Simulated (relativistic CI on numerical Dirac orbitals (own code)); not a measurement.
## Hyperfine structure of Ac VII, mass number 227

Calculated at this level of theory: Dirac-Coulomb-Breit CI, orbitals from a KLI potential per configuration, a model potential for QED, unscaled Slater integrals (own radial code, finite nucleus).

Configurations in the expansion (outside the closed core [Xe] 4f14 5d10): 6s²6p³, 6s6p⁴, 6s²6p²6d, 6s²6p²5f, 6p⁵, 6s²6p²6f, 6s6p³6d, 6s²6p²7s, 6s²6p5f6d, 6s²6p²6g, 6s²6p²7p, 6s6p³5f, 6s6p³6f, 6s²6p5f², 6s²5f²6d, 6s²5f³, 6s²5f²6f, 6s6p5f²6d, 6s²5f²7s. Double excitations out of closed p, d and f shells are left out; levels of such configurations are missing from the list, as are those of other unlisted configurations, and high levels can miss mixing partners.

Nuclear spin I = 3/2, μ = 1.1 μN, Q = 1.74 b (tables of Stone and Pyykkö). The electronic factors are computed for point nuclear moments, without core polarisation or the Bohr-Weisskopf and QED corrections.

```csv
Level,E (cm⁻¹),A (MHz),B (MHz)
6s²6p³ ²D°5/2,64576.7,9718,-431
6s²6p³ ²P°1/2,80355.7,37490,
6s²6p³ ²P°3/2,136330.8,2947,-15400
6s6p⁴ ⁴P5/2,182782.1,19900,2470
6s²6p²5f ⁴G°9/2,201949.6,659.3,3440
6s²6p²5f ⁴D°7/2,202365.4,-966.8,-2190
6s²6p²5f ⁴F°3/2,202469.1,4456,1830
```

Levels with J = 0, under 50 % of one LS term, or S terms without an open s electron are left out. Small factors come from cancelling terms and can be off by tens of per cent or more.

At this charge configurations can still be misplaced by up to about 7 % of their energy. Levels and lines within the n = 5 or 6 shells can be off by up to 10 % or somewhat more, and those that change n by about 2 %, since core polarisation is missing. Levels that differ in their count of f electrons can be misplaced by several ten thousand cm⁻¹, since the correlation energy of f electrons is missing or only estimated; rates across such gaps can be off by orders of magnitude.

(1) Give the hyperfine levels of 6s²6p³ ²P°1/2 relative to its centre of gravity.

## Answers

(1) With K = F(F + 1) − I(I + 1) − J(J + 1), E = AK/2: F = 1: -46860, F = 2: 28120 MHz.

LS names give the leading component of a level, which can be under half, so a name can repeat, a term be missing and a line seem to break the LS rules.

The run behind this took 2.5 s of wall time on one thread of AMD EPYC 9R45 (Zen 5). The host was shared with other jobs, which can slow a run.
